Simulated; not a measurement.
Reactions of CH$_{5}$BBrN, SMILES `NCBBr`.

Calculated with an electronic-structure code (gas phase, PBE0-D4/def2-TZVP geometries, no zero-point term in ΔE). CCSD(T)/CBS is the MP2 limit (def2-TZVPP, def2-QZVPP) plus CCSD(T) − MP2 in def2-TZVPP, frozen cores. This one scheme is used for every species. Double bonds are as drawn, so ΔE can hold a change between cis and trans. Triplets are unrestricted, without spin–orbit coupling. def2 core potentials past Kr. For Br, Te outer-core shells are correlated without core-valence functions, which leaves a few kJ/mol of doubt a bond. Scalar relativity is left out up to krypton. Each species was taken in one conformer, which may not be the lowest. Close contacts that the SMILES don't draw, and that count in the energies: Cl···B 2.13 Å in `BC(C)Cl`; Br···B 2.28 Å in `BC(C)Br`.

| reaction | CCSD(T)/CBS(def2) (kJ/mol) |
| --- | --- |
| `NCBBr` → `NBBr` + `[CH2]` (triplet) | 264 |
| `NCBBr` + `[SiH3]C(Cl)[TeH]` → `NCB[TeH]` + `[SiH3]C(Cl)Br` | ? |
| `NCBBr` + `OCC1CC1` → `OCBBr` + `NCC1CC1` | 5 |
| `NCBBr` + NH₃ → `NBCN` + HBr | ? |
| `NCBBr` + `F/C=[CH]/[AlH2]` → `NCB/C=C/F` + `[AlH2][Br]` | -82 |
| `NCBBr` + `C[SiH2]C=N` → `C[SiH2]BBr` + `N=CCN` | 20 |
| `NCBBr` + H₂ → `BBr` + CH₃NH₂ | -9 |
| `NCBBr` + `N[SiH](O)Br` → `BrBBr` + `NC[SiH](N)O` | 41 |
| `NCBBr` + `BC(C)Cl` → `NCBCl` + `BC(C)Br` | -27 |
| `NCBBr` + `C=O` → `O=CBBr` + CH₃NH₂ | ? |

(1) Fill in the missing values. (Best estimate.)

Largest T1 diagnostic: 0.015, for `C=O`.

## Answers

(1) Computed: `NCBBr` + `[SiH3]C(Cl)[TeH]` → `NCB[TeH]` + `[SiH3]C(Cl)Br`: +53.0 kJ/mol; `NCBBr` + NH₃ → `NBCN` + HBr: -33.8 kJ/mol; `NCBBr` + `C=O` → `O=CBBr` + CH₃NH₂: +17.7 kJ/mol.

Wall-clock times of runs on species here (2 to 14 atoms): PBE0-D4/def2-TZVPP single point (29 runs), 0.05 to 8.5 s each; MP2/def2-QZVPP single point (22 runs), 4.9 to 52 s each; PBE0-D4/def2-TZVP relaxation (29 runs), 0.15 s to 2.3 min each; CCSD(T)/def2-TZVPP single point (29 runs), 0.1 s to 7.7 min each. They ran on 2 to 4 threads of various AMD EPYC, Arm Neoverse and Intel Xeon processors (where recorded). Some hosts were shared with other jobs. The program was a development build.
